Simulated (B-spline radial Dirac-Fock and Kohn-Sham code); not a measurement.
Magnetic form factor of the 6d shell of No

System: the free nobelium atom in the configuration [Rn] 5f14 6d2 (an excited configuration).

Calculated with a radial B-spline solver, using Dirac-Fock orbitals of the configuration average with a finite nucleus. ⟨j_K⟩ is the integral of the 6d radial density with the spherical Bessel function j_K(4πsr), s = sin θ/λ.

```tsv
s (Å⁻¹)	⟨j0⟩	⟨j2⟩	⟨j4⟩
0	1.0000	0.0000	0.0000
0.05	0.6245	0.1300	0.0136
0.1	0.2126	0.1876	0.0657
0.15	0.0540	0.1411	0.0878
0.2	0.0031	0.0916	0.0809
0.25	-0.0110	0.0565	0.0662
0.3	-0.0119	0.0331	0.0519
0.35	-0.0083	0.0179	0.0396
0.4	-0.0039	0.0083	0.0296
0.45	-0.0001	0.0027	0.0215
0.5	0.0025	-0.0003	0.0151
0.6	0.0046	-0.0017	0.0064
0.7	0.0040	-0.0005	0.0019
0.8	0.0024	0.0010	-0.0001
0.9	0.0010	0.0019	-0.0005
1	0.0000	0.0022	-0.0001
1.1	-0.0005	0.0020	0.0004
1.2	-0.0005	0.0016	0.0009
1.4	0.0000	0.0006	0.0013
1.6	0.0005	0.0000	0.0011
```

Radial moments of the shell: ⟨r²⟩ = 27.86, ⟨r⁴⟩ = 1763, ⟨r⁶⟩ = 197100 in powers of bohr.
